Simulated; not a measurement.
Values are calculated unless marked as measured or tabulated.
The terbium ion Tb18+, 47 electrons, occupied as [Kr] 4d10 4f1. Level of theory: scalar-relativistic Kohn-Sham, PBE, spin-polarised, spherical densities, finite nucleus; open shells are filled with parallel spins first (spin-orbit coupling, left out, can overturn this in heavy ions); Fermi nuclear charge, rms radius 5.06 fm (a radial shooting solver on a logarithmic mesh with Libxc functionals).

Unscreened Slater integrals over Kohn-Sham orbitals (eV). They are taken over the spin-up orbitals.

F0(4f,4f): 41.900
F2(4f,4f): 21.681
F4(4f,4f): 14.019
F6(4f,4f): 10.214
F0(4f,4d): 42.049
F2(4f,4d): 21.221
F4(4f,4d): 13.850
G1(4f,4d): 23.997
G3(4f,4d): 15.796
G5(4f,4d): 11.387
F0(4f,4p): 42.951
F2(4f,4p): 21.997
G2(4f,4p): 19.021
G4(4f,4p): 13.479
F0(4f,4s): 43.883
G3(4f,4s): 16.202
F0(4d,4d): 42.678
F2(4d,4d): 21.888
F4(4d,4d): 14.793
F0(4d,4p): 43.540
F2(4d,4p): 22.502
G1(4d,4p): 28.429
G3(4d,4p): 17.991
F0(4d,4s): 44.434
G2(4d,4s): 22.308
F0(4p,4p): 44.527
F2(4p,4p): 23.404
F0(4p,4s): 45.475
G1(4p,4s): 30.952
F0(4s,4s): 46.512

Derived for the open shells (J is the average intra-shell exchange parameter used in DFT+U). 4f: F4/F2 = 0.647, F6/F2 = 0.471, J = (286 F2 + 195 F4 + 250 F6)/6435 = 1.785 eV.

The run behind this took 0.18 s of wall time on one thread of Arm Neoverse V2. The host was shared, so the time is rough.
